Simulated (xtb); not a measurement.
xtb input:

```bash
xtb mol.xyz --gfn 2 --ohess tight --chrg 0 --uhf 1
```
mol.xyz:
```
14

C      2.04205355     0.03216246    -0.44872677
C      1.21116136     0.16302585     0.73481765
C     -0.09666990     0.47530599     0.86348766
C     -1.08922497     0.64168730    -0.25590684
C     -2.17437913    -0.45774267    -0.17854210
H      1.44827827     0.19374765    -1.39150088
H      2.81243872     0.83896181    -0.43912429
H      2.52231833    -0.90866114    -0.47407837
H      1.76979049     0.04184149     1.67557257
H     -0.54178683     0.47251192     1.86093359
H     -0.58896779     0.56038733    -1.26509634
H     -2.92179934    -0.33318092    -0.98929727
H     -1.72096607    -1.45506229    -0.33141850
H     -2.75887423    -0.41179842     0.74422947
```

### Question
Which total energy does the run end on?

### Answer
-15.21181 Eh (GFN2-xTB).
